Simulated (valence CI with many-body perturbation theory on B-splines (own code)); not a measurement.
**Ds XXX: calculated level list**

Method: valence CI with perturbative core correlation (CI+MBPT): three valence electrons over a frozen Dirac-Fock core [Xe] 4f14 5d10, a basis of 7 s, 7 p, 7 d, 7 f, 4 g, 2 h functions for each j, with the one-electron correlation potential Σ1 (screened to all orders), the two-electron term Σ2, the three-electron term Σ3, Breit, model QED; selected single and double excitations, second order for the rest, scaled by the run's own slope (own B-spline code, finite nucleus).

No measured spectrum was set against this ion. As an estimate, large intervals hold to a few tenths of a per cent, small ones and those within an open d or f shell to about a per cent. Excitations out of the core, of the other parity, are not computed and may begin above about 154 eV (a cautious bound); beyond it only levels of the ground parity were kept, without lifetimes. The start configuration was taken from a lighter ion of the sequence.

Levels 1 to 45 of 178, with energies above the lowest level, (5f5/2^3) J=9/2. "Leading %" is the weight of the configuration and term that name the level; weights of strongly mixed levels are sums over their largest components and can fall short. In the jj column 3d3/2^4 stands for four electrons in 3d with j = 3/2. Lifetimes count E1, E2, E3, M1 and M2 decay at the calculated energies, and are blank where another channel may lead or the interval is too uncertain; long ones can be off by a factor of two.

| No. | Configuration | Term | J | E (cm⁻¹) | Leading % | g | Lifetime | Leading jj |
| --- | --- | --- | --- | --- | --- | --- | --- | --- |
| 1 | 5f³ | ⁴I° | 9/2 | 0.0 | 62 | 0.807 |  | 5f5/2^3 (96 %) |
| 2 | 5f³ | ²D° | 3/2 | 25447 | 42 | 0.789 |  | 5f5/2^3 (96 %) |
| 3 | 5f³ | ⁴G° | 5/2 | 41851 | 45 | 0.793 | 202 ms | 5f5/2^3 (94 %) |
| 4 | 5f³ | ⁴I° | 11/2 | 53761 | 88 | 0.978 | 209 μs | 5f5/2^2 5f7/2 (98 %) |
| 5 | 5f³ | ²G° | 9/2 | 68298 | 35 | 1.001 | 322 μs | 5f5/2^2 5f7/2 (96 %) |
| 6 | 5f²6s | ⁴H | 7/2 | 73723 | 84 | 0.702 | 248 μs | 5f5/2^2 6s (98 %) |
| 7 | 5f³ | ⁴F° | 5/2 | 76801 | 65 | 0.989 | 401 μs | 5f5/2^2 5f7/2 (98 %) |
| 8 | 5f³ | ²K° | 13/2 | 76857 | 49 | 1.016 | 4.42 ms | 5f5/2^2 5f7/2 (90 %) |
| 9 | 5f³ | ⁴S° | 3/2 | 77301 | 39 | 1.298 | 441 μs | 5f5/2^2 5f7/2 (98 %) |
| 10 | 5f³ | ²G° | 7/2 | 79167 | 52 | 0.995 | 1.27 ms | 5f5/2^2 5f7/2 (99 %) |
| 11 | 5f²6s | ⁴H | 9/2 | 83009 | 47 | 0.983 | 60.0 μs | 5f5/2^2 6s (97 %) |
| 12 | 5f³ | ⁴G° | 7/2 | 89451 | 58 | 1.068 | 341 μs | 5f5/2^2 5f7/2 (95 %) |
| 13 | 5f²6s | ⁴F | 3/2 | 89813 | 75 | 0.511 | 21.6 μs | 5f5/2^2 6s (95 %) |
| 14 | 5f³ | ²K° | 15/2 | 90158 | 43 | 1.035 | 43.3 ms | 5f5/2^2 5f7/2 (92 %) |
| 15 | 5f²6s | ⁴F | 5/2 | 96782 | 45 | 1.056 | 9.92 μs | 5f5/2^2 6s (95 %) |
| 16 | 5f³ | ⁴D° | 5/2 | 97944 | 39 | 1.107 | 326 μs | 5f5/2^2 5f7/2 (96 %) |
| 17 | 5f³ | ⁴D° | 1/2 | 98154 | 62 | 0.245 | 411 μs | 5f5/2^2 5f7/2 (99 %) |
| 18 | 5f³ | ⁴D° | 3/2 | 98361 | 44 | 1.058 | 883 μs | 5f5/2^2 5f7/2 (94 %) |
| 19 | 5f³ | ²I° | 11/2 | 99980 | 42 | 1.047 | 2.86 ms | 5f5/2^2 5f7/2 (96 %) |
| 20 | 5f³ | ²H° | 9/2 | 107520 | 33 | 1.092 | 1.63 ms | 5f5/2^2 5f7/2 (82 %) |
| 21 | 5f³ | ⁴I° | 13/2 | 120130 | 58 | 1.038 | 127 μs | 5f5/2 5f7/2^2 (91 %) |
| 22 | 5f³ | ²H° | 9/2 | 132890 | 41 | 1.074 | 122 μs | 5f5/2 5f7/2^2 (96 %) |
| 23 | 5f²6s | ⁴P | 1/2 | 135590 | 66 | 2.277 | 34.8 μs | 5f5/2^2 6s (92 %) |
| 24 | 5f³ | ⁴F° | 7/2 | 135660 | 47 | 1.095 | 107 μs | 5f5/2 5f7/2^2 (90 %) |
| 25 | 5f²6s | ⁴H | 11/2 | 136090 | 86 | 1.124 | 51.5 μs | 5f5/2 5f7/2 6s (98 %) |
| 26 | 5f³ | ⁴I° | 15/2 | 136510 | 52 | 1.078 | 280 μs | 5f5/2 5f7/2^2 (82 %) |
| 27 | 5f³ | ²H° | 11/2 | 137950 | 68 | 1.089 | 241 μs | 5f5/2 5f7/2^2 (93 %) |
| 28 | 5f²6s | ⁴H | 9/2 | 139070 | 48 | 1.045 | 41.4 μs | 5f5/2 5f7/2 6s (97 %) |
| 29 | 5f³ | ⁴S° | 3/2 | 140340 | 37 | 1.270 | 113 μs | 5f5/2 5f7/2^2 (96 %) |
| 30 | 5f²6s | ⁴F | 7/2 | 141500 | 84 | 1.171 | 13.2 μs | 5f5/2 5f7/2 6s (99 %) |
| 31 | 5f³ | ⁴D° | 7/2 | 143780 | 57 | 1.255 | 163 μs | 5f5/2^2 5f7/2 (58 %) |
| 32 | 5f³ | ²D° | 5/2 | 148780 | 70 | 1.178 | 144 μs | 5f5/2 5f7/2^2 (97 %) |
| 33 | 5f²6s | ²H | 9/2 | 149430 | 49 | 1.070 | 4.74 μs | 5f5/2 5f7/2 6s (98 %) |
| 34 | 5f³ | ²H° | 9/2 | 150300 | 42 | 1.081 | 90.8 μs | 5f5/2 5f7/2^2 (90 %) |
| 35 | 5f²6s | ⁴F | 5/2 | 150450 | 51 | 1.016 | 6.72 μs | 5f5/2 5f7/2 6s (95 %) |
| 36 | 5f²6s | ²G | 7/2 | 154230 | 43 | 0.991 | 2.87 μs | 5f5/2 5f7/2 6s (97 %) |
| 37 | 5f³ | ²P° | 1/2 | 155090 | 62 | 0.412 | 177 μs | 5f5/2 5f7/2^2 (99 %) |
| 38 | 5f³ | ⁴G° | 11/2 | 155860 | 38 | 1.099 | 157 μs | 5f5/2 5f7/2^2 (96 %) |
| 39 | 5f³ | ²I° | 13/2 | 159460 | 87 | 1.056 | 427 μs | 5f5/2 5f7/2^2 (99 %) |
| 40 | 5f³ | ²F° | 5/2 | 162440 | 34 | 0.934 | 18.0 μs | 5f5/2 5f7/2^2 (68 %) |
| 41 | 5f³ | ²D° | 3/2 | 162720 | 47 | 1.005 | 20.1 μs | 5f5/2 5f7/2^2 (97 %) |
| 42 | 5f³ | ²L° | 17/2 | 163270 | 100 | 1.056 | 472 μs | 5f5/2 5f7/2^2 (100 %) |
| 43 | 5f²6s | ⁴H | 13/2 | 163960 | 53 | 1.155 | 14.5 μs | 5f5/2 5f7/2 6s (83 %) |
| 44 | 5f²6s | ⁴P | 3/2 | 168660 | 62 | 1.362 | 5.50 μs | 5f5/2 5f7/2 6s (96 %) |
| 45 | 5f²6s | ⁴P | 5/2 | 168700 | 49 | 1.272 | 4.63 μs | 5f5/2 5f7/2 6s (99 %) |

Where two levels of one J and parity lie close, their mixing, g and order are uncertain.

The ionisation energy to 5f² ³H4 of the next ion comes out as 782.2 eV. All 178 levels together are meant to be complete up to 1239600 cm⁻¹.

Timing: the run behind this took 95 s of wall time on one thread of Intel Xeon at 2.3 GHz. The host was shared with other jobs.
